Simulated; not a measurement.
CH₆AlNSi (`C[N]1[AlH][SiH2]1`). The species carries charge 0 and has multiplicity 1.

```xyz
10

C     1.390    0.288    0.228
N    -0.016   -0.026    0.253
Al   -1.475   -0.427    1.179
Si   -1.170   -0.167   -1.079
H     1.813    0.286    1.237
H     1.573    1.278   -0.207
H     1.953   -0.439   -0.369
H    -1.832   -0.636    2.704
H    -0.860   -1.241   -2.072
H    -1.375    1.083   -1.874
```

List the harmonic frequencies (cm⁻¹, unscaled) at PBE0-D4/def2-TZVP. (An estimate is asked.)

The program gave: 122, 226, 233, 410, 430, 448, 478, 616, 643, 701, 778, 986, 1129, 1159, 1253, 1445, 1487, 1492, 1938, 2162, 2162, 3008, 3061, 3093.

Is this a minimum?

Yes, all 24 modes are real.

Give the ideal-gas thermochemistry at 298.15 K and 1 bar (rigid rotor, harmonic oscillator; point group Cs, symmetry number 1).

Zero-point energy 176.2 kJ/mol; H(298) − E = 195.1 kJ/mol; entropy 322.6 J/(mol·K), of which translation 164.6, rotation 108.9, vibration 49.1; G(298) − E = 98.9 kJ/mol.

And at 400, 500, 600, 800 and 1000 K?


```
T (K)  H − E (kJ/mol)  S (J/mol/K)  G − E (kJ/mol)
  400           206.2        354.6            64.4
  500           219.0        382.9            27.5
  600           233.1        408.7           -12.1
  800           264.9        454.3           -98.5
 1000           300.2        493.7          -193.4
```

Rotational constants (cm⁻¹)?

0.1828, 0.1509, 0.08643.

Wall times of runs on this molecule (10 atoms): PBE0-D4/def2-TZVP relaxation, 38 s; PBE0-D4/def2-TZVP vibrational analysis, 2.9 min. They ran on 2 threads of Arm Neoverse V1. The hosts were shared, and the program was a development build.
